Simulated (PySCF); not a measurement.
Stationary points of [Ge3]+ at multiplicity 2, optimised with PBE0-D3(BJ)/def2-SVP, unrestricted, density fitting in PySCF. Energies in kcal/mol relative to structure 1; the second column of energies is the same functional in def2-TZVP, all at the same geometries. The unrestricted solutions for structures 1 and 3 are strongly spin-contaminated: ⟨S²⟩ in def2-SVP is 1.29 and 1.09, against 0.75 for structure 2 and for a pure doublet (1.37, 1.09 and 0.75 in def2-TZVP). The energies are not spin-projected.

Structure 1:

```xyz
3

Ge     1.4822    -0.0886     0.0000
Ge    -0.8115     1.2432     0.0000
Ge    -0.6702    -1.1536     0.0000
```
Charge +1, spin multiplicity 2.

Structure 2:

```xyz
3

Ge    -0.5576     0.0000    -1.7205
Ge     1.1136     0.0000     0.0000
Ge    -0.5575     0.0000     1.7206
```
Charge +1, spin multiplicity 2.

Structure 3:

```xyz
3

Ge     0.0000     0.0000    -2.3758
Ge     0.0000     0.0000    -0.0071
Ge     0.0000     0.0000     2.3829
```
Charge +1, spin multiplicity 2.

| structure | point group | nature | def2-SVP | def2-TZVP |
|---|---|---|---|---|
| 1 Ge3 | C2v | minimum | 0.0 | 0.0 |
| 2 Ge3 | C2v | minimum | 2.5 | (withheld) |
| 3 Ge3 | near D∞h (linear, bonds slightly unequal) | not proven a minimum (small imaginary modes left: 14i cm⁻¹) | 8.3 | (withheld) |

Q: What belongs in the gaps?

A: 
- 2 Ge3, def2-TZVP: -0.2
- 3 Ge3, def2-TZVP: 6.3
